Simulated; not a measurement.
All-electron atom: Pu in [Rn] 5f6 7s2 (the NIST ground configuration).

Calculated with a radial shooting solver on a logarithmic mesh with Libxc functionals: scalar-relativistic Kohn-Sham, PBE, spin-unpolarised, spherical densities, finite nucleus; Fermi nuclear charge, rms radius 5.8948 fm.

Energy parts (eV):
total: -804073.51
kinetic: 952877.34
electron-nucleus: -2042192.98
Hartree: 298591.45
exchange-correlation: -13349.33

Orbitals (lengths in bohr, moments of r in powers of bohr; <r^-3> diverges for s and p1/2):
orbital  occ.  eigenvalue (eV)  <r^-3>      <r>
1s          2        -122174.5       -  0.01323
2s          2        -23034.33       -  0.05549
2p          6        -19005.43   52070  0.05199
3s          2        -5855.536       -   0.1432
3p          6        -4742.310   12740   0.1479
3d         10        -3804.669    1388   0.1347
4s          2        -1509.569       -   0.3094
4p          6        -1146.009    3387   0.3340
4d         10        -789.9306   337.9   0.3462
4f         14        -416.5555   76.23   0.3404
5s          2        -336.6811       -   0.6396
5p          6        -223.0443   820.5   0.7209
5d         10        -106.0052   67.15   0.8432
5f          6          -1.9894   6.383    1.441
6s          2         -48.8895       -    1.418
6p          6         -22.3965   124.3    1.778
7s          2          -3.8458       -    4.133

The highest occupied level is 5f at -1.989 eV. Summed over all electrons, <r^2> = 98.24 bohr^2, which gives a Langevin (diamagnetic) susceptibility term of -77.8 x 10^-6 cm^3/mol. The electron density at the nucleus is 8.026e+06 e/bohr^3 (large components only). The density falls to 0.001 e/bohr^3 at r = 5.23 bohr. For comparison, the ionisation energy in NIST's Atomic Spectra Database is 6.026 eV (measured). In exact Kohn-Sham theory the highest level is minus the ionisation energy, but local and semilocal functionals leave it too shallow, through self-interaction and a potential that decays too fast; potentials with the right tail come closer.

Beside tabulated values, note that spin-unpolarised runs miss the spin-polarisation part of the exchange energy of open shells, and scalar-relativistic runs lack spin-orbit coupling.

Time and hardware: the calculation behind this took 0.18 s on one thread (processor not recorded).
